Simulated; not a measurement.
`[SiH3]C1[SiH2]S1` + `C[N]1[CH2][AlH]1` → `C[N]1[AlH][CH]1[SiH3]` + `C1[SiH2]S1`  (formal exchange of groups at the Si–C bond)

Isolated molecules relaxed with PBE0-D4/def2-TZVP; ΔE leaves out vibrations. CBS: MP2 limit from def2 TZ/QZ plus the TZ coupled-cluster correction, frozen cores. Functionals use def2-TZVPP. B3LYP here is the variant with VWN-RPA as its local correlation; programs differ in this. HSE06 is defined as in plane-wave codes.

| level | ΔE (kcal/mol) | difference from CCSD(T)/CBS |
| --- | --- | --- |
| BLYP-D4 | 1.2 | -0.3 |
| r2SCAN-D4 | 1.0 | -0.5 |
| B97M-V | 0.7 | -0.8 |
| B3LYP-D4 | 1.2 | -0.3 |
| r2SCAN0-D4 | 1.1 | -0.4 |
| HSE06-D4 | 1.0 | -0.5 |
| CAM-B3LYP-D4 | 1.2 | -0.3 |
| B2PLYP | 1.4 | -0.1 |
| PBE | 0.9 | -0.6 |
| revPBE | 0.9 | -0.6 |
| r2SCAN | 1.0 | -0.5 |
| BHLYP | 1.3 | -0.2 |
| LC-ωPBE | 1.1 | -0.4 |
| CCSD/def2-TZVPP | 1.4 | -0.1 |
| MP2/def2-QZVPP | 1.9 | 0.4 |
| HF/CBS(def2) | 1.5 | 0.0 |
| CCSD(T)/CBS | 1.5 | 0 |

Largest T1 diagnostic among the species: 0.015.

Leaving LDA and LC-ωPBE aside and taking each functional with its dispersion term where it has one, the values, not all of them listed here, spread over 0.7 kcal/mol, from B97M-V to BHLYP-D4.

CCSD(T)/CBS has its own doubt, a few kJ/mol and more with outer-core shells, so smaller differences from it don't rank the levels.

Wall times of runs on species here (7 to 13 atoms): BLYP-D4/def2-TZVPP single point (4 runs), 2 to 3.8 s each; PBE0-D4/def2-TZVP vibrational analysis (4 runs), 1.8 to 4.5 min each. They ran on 2 to 4 threads of various AMD EPYC and Arm Neoverse processors (where recorded). Some hosts were shared, so the times are rough. The program was a development build.
